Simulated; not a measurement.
Fm98+, configuration [He].

Calculated with a radial shooting solver on a logarithmic mesh with Libxc functionals: Dirac Kohn-Sham, SOGGA, spin-unpolarised, spherical densities, point nucleus.

Energy parts (hartree):
total: -11793.8422
kinetic: 17232.6893
electron-nucleus: -29110.8417
Hartree: 162.5965
exchange-correlation: -78.2863

Orbitals (lengths in bohr, moments of r in powers of bohr; <r^-3> diverges for s and p1/2; r(max) is where P^2 peaks; r(90%) holds 90 % of the orbital's charge):
| orbital | occ. | eigenvalue (hartree) | r(max) | <r^-3> | r(90%) | <r> | small-component weight |
|---|---|---|---|---|---|---|---|
| 1s1/2 | 2 | -5826.786 | 0.006867 | - | 0.0223 | 0.01191 | 1.57e-01 |

The highest occupied level is 1s1/2 at -158555 eV. The density falls to 0.001 e/bohr^3 at r = 0.10 bohr.

Cost: the calculation behind this needed 0.03 s of wall time on one thread (processor not recorded).
